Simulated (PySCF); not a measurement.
These 6 structures share the formula C7H16N2Si. Level of theory: PBE0-D3(BJ)/def2-SVP geometry optimisation, gas phase in PySCF 2.14.0. One conformer each; no zero-point energy, no entropy. No frequencies were run at this level. Point groups hold within 0.08 Å.

Problem. Rank from lowest to highest electronic energy at this level (kcal/mol).
A. `[CH3:1][CH:2]([CH3:3])[C:4]1=[N:5][N:6]([SiH3:7])[CH2:8][C@@H:9]1[CH3:10]` with C1–C2–C4–N5 -52°, C4–N5–N6–Si7 -172°, N5–N6–C8–C9 20°, N6–C8–C9–C10 100°, C2–C4–C9–C8 -171°
B. `[CH3:1][C@H:2]1[CH2:3][CH2:4][N:5]([SiH3:6])[N:7]1[CH:8]1[CH2:9][CH2:10]1` with N5–N7–C8–C9 156°, C1–C2–C3–C4 93°, C2–C3–C4–N5 7°, C3–C4–N5–Si6 -138°, C4–N5–N7–C8 88°
C. `[CH3:1][CH:2]([CH3:3])[C:4]1=[N:5][N:6]([CH3:7])[CH2:8][C@H:9]1[SiH3:10]` with C1–C2–C4–N5 0°, C4–N5–N6–C7 154°, N5–N6–C8–C9 -30°, N6–C8–C9–Si10 -90°, C2–C4–C9–C8 166°
D. `[CH2:1]1[CH2:2][CH2:3][CH:4]([SiH:5]2[NH:6][CH2:7][CH2:8][NH:9]2)[CH2:10]1` with C3–C4–Si5–N6 172°, C10–C1–C2–C3 -1°, C1–C2–C3–C4 -24°, C2–C3–C4–Si5 163°, C4–Si5–N6–C7 -134°
E. `[CH2:1]=[CH:2][CH2:3][N:4](/[N:5]=[CH:6]\[CH3:7])[SiH:8]([CH3:9])[CH3:10]` with C1–C2–C3–N4 -135°, C2–C3–N4–N5 -65°, C3–N4–N5–C6 -158°, C3–N4–Si8–C9 -33°
F. `[CH2:1]=[CH:2][CH2:3][N:4]([SiH3:5])[N:6]1[CH2:7][CH2:8][CH2:9][CH2:10]1` with C1–C2–C3–N4 115°, C2–C3–N4–Si5 95°, C3–N4–N6–C7 -119°, N4–N6–C7–C8 -166°, N6–C7–C8–C9 4°, C7–C8–C9–C10 20°, C8–C9–C10–N6 -37°

Solution. D (0.0), A (42.2), C (53.9), E (59.0), B (66.3), F (71.3).

As drawn, the lowest has an N–H bond and an Si–C bond, which the highest lacks; the highest has an N–N linkage and a C=C bond outside aromatic rings, which the lowest lacks.

```
                     SMILES      E (Eh)  E rel (kcal/mol)  dipole (D)  point group       A, B, C (MHz)
       C1CCC([SiH]2NCCN2)C1  -674.49729               0.0        0.68           C1  2870, 604.8, 540.2
CC(C)C1=NN([SiH3])C[C@@H]1C  -674.42997              42.2        2.24           C1  1613, 757.4, 601.3
 CC(C)C1=NN(C)C[C@H]1[SiH3]  -674.41141              53.9        1.66           C1  1261, 960.1, 657.4
     C=CCN(/N=C\C)[SiH](C)C  -674.40334              59.0        1.75           C1  1338, 880.6, 609.7
  C[C@H]1CCN([SiH3])N1C1CC1  -674.39162              66.3        1.87           C1   1314, 1060, 787.9
       C=CCN([SiH3])N1CCCC1  -674.38370              71.3        0.76           C1  1310, 926.1, 653.2
```

Problem. How do the relative energies change in single points at PBE0/pcSseg-1 (no added dispersion term) on the same geometries?

Solution. 
```json
{"SMILES": "C1CCC([SiH]2NCCN2)C1", "PBE0-D3(BJ)/def2-SVP (kcal/mol)": "0.0", "PBE0/pcSseg-1 (kcal/mol)": "0.0", "shift": "0.0"}
{"SMILES": "CC(C)C1=NN([SiH3])C[C@@H]1C", "PBE0-D3(BJ)/def2-SVP (kcal/mol)": "42.2", "PBE0/pcSseg-1 (kcal/mol)": "41.9", "shift": "-0.3"}
{"SMILES": "CC(C)C1=NN(C)C[C@H]1[SiH3]", "PBE0-D3(BJ)/def2-SVP (kcal/mol)": "53.9", "PBE0/pcSseg-1 (kcal/mol)": "54.2", "shift": "+0.3"}
{"SMILES": "C=CCN(/N=C\\C)[SiH](C)C", "PBE0-D3(BJ)/def2-SVP (kcal/mol)": "59.0", "PBE0/pcSseg-1 (kcal/mol)": "56.4", "shift": "-2.6"}
{"SMILES": "C[C@H]1CCN([SiH3])N1C1CC1", "PBE0-D3(BJ)/def2-SVP (kcal/mol)": "66.3", "PBE0/pcSseg-1 (kcal/mol)": "67.8", "shift": "+1.5"}
{"SMILES": "C=CCN([SiH3])N1CCCC1", "PBE0-D3(BJ)/def2-SVP (kcal/mol)": "71.3", "PBE0/pcSseg-1 (kcal/mol)": "72.0", "shift": "+0.7"}
```

Each column counts from its own lowest isomer. The order is unchanged; the largest shift is 2.6 kcal/mol.

Wall-clock times with 26 atoms in the input: PBE0/pcSseg-1 NMR shielding (6 runs), 64 s to 2 min each; PBE0-D3(BJ)/def2-SVP geometry optimisation (6 runs), 4.4 to 11 min each. They ran on one thread of various Arm Neoverse and Intel Xeon processors. Each time covers all that its run computed. The hosts were shared with other jobs, which can slow a run.
